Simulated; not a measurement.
Reactions of C₂H₈BNO (`BNC(C)O`).

Program: an electronic-structure code. Geometries: PBE0-D4/def2-TZVP. ΔE: electronic, gas phase. CCSD(T)/CBS is the MP2 limit (def2-TZVPP, def2-QZVPP) plus CCSD(T) − MP2 in def2-TZVPP, frozen cores. This one scheme is used for every species, atoms too. DFT in def2-TZVPP. B3LYP here is the variant with VWN-RPA as its local correlation; programs differ in this. Open shells (•) are unrestricted, without spin–orbit coupling. Spin–orbit coupling would lower the free atoms: a little for B, C, O. Bonds to Ge are less sure, by a few kJ/mol each and by 10 to 20 or more in all where they break to atoms, as the def2 sets lack core-valence functions. Scalar relativity is left out up to krypton. Each species was taken in one conformer, which may not be the lowest.

| reaction | CCSD(T)/CBS(def2) (kcal/mol) |
| --- | --- |
| `BNC(C)O` + H–F → `BNC(C)F` + H₂O | -0.6 |
| `BNC(C)O` + `C[O][Ge][OH]` → `C[O][Ge][O]C` + `BNCO` | 18.4 |
| `BNC(C)O` + H–F → `BNC(O)F` + CH₄ | ? |
| `BNC(C)O` → `CB(O)CN` | -18.3 |
| `BNC(C)O` + `[OH][AlH2]` → `CC(O)[O][AlH2]` + `BN` | 3.1 |
| `BNC(C)O` + H₂O → `CC(O)O` + `BN` | ? |
| `BNC(C)O` + `[F][Ge][SH]` → `C[S][Ge][F]` + `BNCO` | ? |
| `BNC(C)O` → B• + 2 C• + 8 H• + N• + O• | 1190.7 |
| `BNC(C)O` + `NC(F)S` → `BNC(F)S` + `CC(N)O` | 3.6 |
| `BNC(C)O` → `[CH2]` (triplet) + `BNCO` | 108.8 |

Question: Fill in the missing values. (An estimate is asked.)

Answer: Computed: `BNC(C)O` + H–F → `BNC(O)F` + CH₄: +3.2 kcal/mol; `BNC(C)O` + H₂O → `CC(O)O` + `BN`: +2.2 kcal/mol; `BNC(C)O` + `[F][Ge][SH]` → `C[S][Ge][F]` + `BNCO`: +7.4 kcal/mol.

Largest T1 diagnostic: 0.015, for `C[O][Ge][OH]`.

Wall times of runs on species here (2 to 13 atoms): PBE0-D4/def2-TZVPP single point (20 runs), 0.15 to 3.9 s each on 2 to 4 threads; CCSD(T)/def2-TZVPP single point (20 runs), 0.25 s to 3.3 min each on 2 to 4 threads, plus one NVIDIA H100 GPU for one of the runs. They ran on various AMD EPYC, Arm Neoverse and Intel Xeon processors (where recorded). Some hosts and some GPUs were shared, so the times are rough. The program was a development build.
